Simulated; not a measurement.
The argon ion Ar+, configuration [Ne] 3s2 3p5 (the NIST ground configuration). Method: Dirac Kohn-Sham, PBE, spin-unpolarised, spherical densities, point nucleus; open shells are shared between the two j in proportion to 2j + 1; speed of light set to 13703.6 atomic units (100 times the physical value, a model run); computed with a radial shooting solver on a logarithmic mesh with Libxc functionals.

Normalised radial functions P(r) = r R(r) (large component), r in bohr:

r	2p1/2
0.004008	0.0028
0.004519	0.0036
0.005095	0.0046
0.005745	0.0058
0.006477	0.0073
0.007303	0.0092
0.008234	0.0116
0.009284	0.0146
0.01047	0.0183
0.0118	0.0230
0.01331	0.0289
0.015	0.0362
0.01692	0.0452
0.01907	0.0564
0.0215	0.0701
0.02425	0.0870
0.02734	0.1077
0.03082	0.1328
0.03475	0.1632
0.03918	0.1996
0.04418	0.2431
0.04981	0.2945
0.05616	0.3547
0.06332	0.4245
0.0714	0.5044
0.0805	0.5946
0.09076	0.6947
0.1023	0.8038
0.1154	0.9201
0.1291	1.0325
0.1455	1.1537
0.1641	1.2708
0.185	1.3779
0.2086	1.4683
0.2352	1.5348
0.2651	1.5708
0.2989	1.5707
0.3371	1.5311
0.38	1.4515
0.4285	1.3346
0.4831	1.1866
0.5447	1.0166
0.6142	0.8362
0.6925	0.6576
0.7807	0.4924
0.8803	0.3498
0.9925	0.2341
1.119	0.1466
1.262	0.0853
1.423	0.0456
1.604	0.0223
1.808	0.0098
2.039	0.0039
2.299	0.0013
2.592	0.0004
2.923	0.0001
3.295	0.0000
3.715	0.0000
4.189	0.0000
4.723	0.0000
5.325	0.0000

2p1/2: eigenvalue -243.69 eV, 0 radial nodes, <r> = 0.377 bohr, 90 % of the charge inside 0.624 bohr.

The run behind this took 0.06 s of wall time on one thread of AMD EPYC 7R43. The host was shared, so the time is rough.
